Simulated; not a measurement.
Zn13+, configuration [Ne] 3s1.75 3p5 3d0.25 (fractional occupations, a model configuration).

All-electron calculation, scalar-relativistic Kohn-Sham, XLYP, spin-polarised, spherical densities, point nucleus; open shells are filled with parallel spins first. Program: a radial shooting solver on a logarithmic mesh with Libxc functionals.

Energy parts (eV):
total: -46783.503
kinetic: 47578.995
electron-nucleus: -105248.865
Hartree: 12488.130
exchange-correlation: -1601.764

Orbitals (lengths in bohr, moments of r in powers of bohr; <r^-3> diverges for s and p1/2; r(max) is where P^2 peaks):
| orbital | occ. | eigenvalue (eV) | <r^2> | r(max) | <r^-3> | <1/r> |
|---|---|---|---|---|---|---|
| 1s up | 1 | -9951.194 | 0.003406 | 0.03291 | - | 30.23 |
| 1s down | 1 | -9950.094 | 0.003405 | 0.03291 | - | 30.23 |
| 2s up | 1 | -1581.077 | 0.05966 | 0.1890 | - | 6.617 |
| 2s down | 1 | -1579.858 | 0.05960 | 0.1890 | - | 6.618 |
| 2p up | 3 | -1428.144 | 0.04755 | 0.1519 | 800.3 | 6.486 |
| 2p down | 3 | -1426.707 | 0.04751 | 0.1519 | 800.3 | 6.486 |
| 3s up | 1 | -487.7134 | 0.4078 | 0.5499 | - | 2.409 |
| 3s down | 0.75 | -483.2651 | 0.4095 | 0.5502 | - | 2.404 |
| 3p up | 3 | -440.0572 | 0.4087 | 0.5403 | 151.3 | 2.317 |
| 3p down | 2 | -435.6740 | 0.4108 | 0.5406 | 150.8 | 2.312 |
| 3d up | 0.25 | -367.7476 | 0.3630 | 0.4608 | 20.07 | 2.153 |
| 3d down | 0 | -363.8044 | 0.3643 | 0.4594 | 20.16 | 2.154 |
| 4s up | 0 | -227.8304 | 1.694 | 1.209 | - | 1.151 |
| 4s down | 0 | -226.4819 | 1.709 | 1.215 | - | 1.145 |
| 4p up | 0 | -210.3675 | 1.790 | 1.243 | 45.83 | 1.107 |
| 4p down | 0 | -209.1042 | 1.807 | 1.249 | 45.46 | 1.101 |

The highest occupied level is 3d up at -367.75 eV. Summed over all electrons, <r^2> = 3.265 bohr^2, which gives a Langevin (diamagnetic) susceptibility term of -2.59 x 10^-6 cm^3/mol. The density falls to 0.001 e/bohr^3 at r = 1.57 bohr. Spin moment in Bohr magnetons: 1.5.

Cost: the calculation behind this took 0.2 s of wall time on one thread (processor not recorded).
